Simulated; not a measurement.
`O[SiH2]B(F)Cl` + `OC(F)(F)F` → `FB(Cl)OC(F)(F)F` + silanol  (cleavage of the B–Si bond)

Program: an electronic-structure code. Geometries: PBE0-D4/def2-TZVP. ΔE: electronic, gas phase. CCSD(T)/CBS adds triple-zeta CCSD(T) − MP2 to the extrapolated MP2 energy (def2 sets, frozen cores). DFT in def2-TZVPP. B3LYP here is the variant with VWN-RPA as its local correlation; programs differ in this. One conformer a species, not always the lowest.

```tsv
level	ΔE (kJ/mol)	difference from CCSD(T)/CBS
revPBE-D4	-107.4	15.2
r2SCAN-D4	-122.7	-0.1
B97M-V	-129.5	-6.9
B2PLYP	-126.8	-4.2
PBE	-106.5	16.1
revPBE	-103.5	19.1
r2SCAN	-122.5	0.1
B3LYP	-123.5	-0.9
r2SCANh	-123.8	-1.2
r2SCAN0	-125.8	-3.2
BHLYP	-133.3	-10.7
CAM-B3LYP	-129.5	-6.9
HF/def2-SVP	-152.1	-29.5
MP2/def2-SVP	-148.5	-25.9
MP2/def2-QZVPP	-128.2	-5.6
SCS-MP2/def2-QZVPP	-130.0	-7.4
CCSD(T)/CBS	-122.6	0
```

Largest T1 diagnostic among the species: 0.013.

At CCSD(T), def2-SVP lies −21.3 kJ/mol from the extrapolated value and def2-TZVPP −4.0 kJ/mol. Leaving LDA and LC-ωPBE aside and taking each functional with its dispersion term where it has one, the values, not all of them listed here, spread over 25.1 kJ/mol, from BHLYP-D4 to PBE-D4. LDA lies −9.1 kJ/mol from PBE without D4.

CCSD(T)/CBS has its own doubt, a few kJ/mol and more with outer-core shells, so smaller differences from it don't rank the levels.

Wall-clock times of runs on species here (6 to 8 atoms): CCSD(T)/def2-SVP single point (4 runs), 0.4 to 4.9 s each on 2 threads, plus one NVIDIA H100 GPU for one of the runs; PBE0-D4/def2-TZVP vibrational analysis (4 runs), 22 s to 2.8 min each on 2 threads, plus one NVIDIA H100 GPU for one of the runs. They ran on AMD EPYC 7R13 or Arm Neoverse V1 (where recorded). Some hosts and some GPUs were shared, and the program was a development build.
